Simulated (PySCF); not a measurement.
B(H)3(HNMe2) cation (C2H10BN), SMILES B.CNC (of its parts, which are bonded in the computed structure), charge +1, multiplicity 2.

Geometry optimised at B3LYP-D3(BJ)/def2-SVP. The spin state was assumed, not searched. The isomer is the one that the SMILES or the coordinates give; other isomers of the formula were not compared.

The numbers are results of M06-2X/def2-TZVP (PySCF), not measurements.

The molecule is in vacuum.

```yaml
total_energy: -161.47164 hartree
"α spin, highest occupied and lowest empty level": -14.22 and -3.69 eV
"β spin, highest occupied and lowest empty level": -16.81 and -7.92 eV
dipole_moment_about_the_centre_of_nuclear_charge: 0.89 D
mean_static_polarisability: 46.0 bohr³ (6.82 Å³)
polarisability_principal_values: 42.0, 46.3, 49.8 bohr³
"⟨S²⟩": 0.753 (pure state 0.75)
```
